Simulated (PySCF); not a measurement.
## NMR problem set

Theory: GFN2-xTB geometry, σ from GIAO-PBE0/pcSseg-1, in PySCF 2.14.0 with density-fitted response routines (rapidly exchanging positions averaged, one conformer, no relativistic terms, no solvent model).

References, each an isolated molecule treated in the same way: 1H (σ = 31.72 ppm) and 13C (σ = 186.93 ppm) vs TMS. Splittings of carbon signals by F and P are missing where no couplings were computed. Where no couplings were computed, multiplicities follow the n + 1 count of equivalent neighbours, and m marks all less simple cases (inequivalent or close neighbours, rings, F or P nearby). Shifts are as computed. Against solution values, carbons near 30 ppm lie about +3 ppm off and those near 130 ppm about +5 ppm. Of 1211 compounds with measured shifts, 218 miss one by over three times the rms of a fit or turn the order of signals round; such compounds aren't used in these exercises.

Question: C8H15P. 1H NMR (400 MHz, computed): δ 3.16 (m, 1H), 2.85 (m, 1H), 2.56 (m, 2H), 2.34 (m, 1H), 1.98 (m, 1H), 1.63 (m, 2H), 1.57 (m, 2H), 1.57 (m, 2H), 1.11 (d, 3H). 13C{1H} NMR (computed): δ 36.0, 34.7, 28.7, 28.1, 25.4, 18.9. Identify the compound.

Answer: SMILES CC1CP(C2CCC2)C1. 6 carbon signals for 8 carbons: some carbons are equivalent by symmetry or fast rotation. Carbon types of the structure: 2 × CH, 5 × CH2, 1 × CH3, which accounts for all hydrogens. δC 34.7: sp3 CH in a ring; aliphatic region, no heteroatom directly attached. δC 28.1: methyl carbon; saturated and bonded to C and H only. δC 25.4, 18.9: sp3 CH2 in a ring; a saturated carbon with 2 carbon neighbours and no heteroatom attached. δH 1.11: hydrogen on a methyl carbon; far from electronegative atoms and π systems.

This is the structure that produced the data.

Question: C9H14. 1H NMR (300 MHz, computed): δ 6.78 (m, 1H), 5.86 (m, 1H), 5.55 (br s, 1H), 5.52 (m, 1H), 5.38 (m, 1H), 5.29 (m, 1H), 5.03 (br s, 1H), 2.24 (t, 2H), 1.38 (m, 2H), 1.01 (t, 3H). 13C{1H} NMR (computed): δ 158.9 (C), 156.5 (C), 147.9 (CH), 125.1 (CH2), 121.2 (CH2), 120.4 (CH2), 49.0 (CH2), 27.9 (CH2), 17.5 (CH3). What is it?

Answer: SMILES C=CC(=C)C(=C)CCC. The formula gives 3 degrees of unsaturation (no ring in the answer). 9 carbon signals for 9 carbons: no two carbons are equivalent. Carbon types of the structure: 2 × C, 1 × CH, 5 × CH2, 1 × CH3, which accounts for all hydrogens. δC 158.9, 156.5: fully substituted alkene carbon; the olefinic region. δC 147.9: alkene CH; as expected for a trigonal carbon in a double bond. δC 125.1, 121.2, 120.4: terminal =CH2 carbon; the olefinic region. δH 6.78: hydrogen on an alkene CH; olefinic region.

The shifts were computed for this structure.

Question: C9H14. 1H NMR (500 MHz, computed): δ 6.37 (t, 1H), 2.70 (sept, 1H), 2.49 (s, 1H), 2.28 (m, 2H), 1.18 (d, 6H), 1.05 (t, 3H). 13C{1H} NMR (computed): δ 149.6 (CH), 134.9 (C), 88.7 (C), 85.8 (CH), 32.1 (CH), 26.9 (CH2), 23.9 (CH3), 16.9 (CH3). Identify the compound.

Answer: `C#C/C(=C/CC)C(C)C`. The formula gives 3 degrees of unsaturation (no ring in the answer). 8 carbon signals for 9 carbons: some carbons are equivalent by symmetry or fast rotation. Carbon types of the structure: 2 × C, 3 × CH, 1 × CH2, 3 × CH3, which accounts for all hydrogens. δC 149.6: alkene CH; as expected for a trigonal carbon in a double bond. δC 134.9: fully substituted alkene carbon; an sp2 carbon of a C=C bond. δC 88.7: alkyne carbon; the triple bond shields along its axis, which puts it between sp3 and sp2 carbons. δC 85.8: terminal alkyne carbon; the triple bond shields along its axis, which puts it between sp3 and sp2 carbons.

The shifts were computed for this structure.

Time and hardware: 3 timed runs behind this (PBE0/pcSseg-1 NMR shielding; inputs of 23 to 24 atoms) took 75 s to 2.2 min of wall time each, on one thread (processor not recorded).
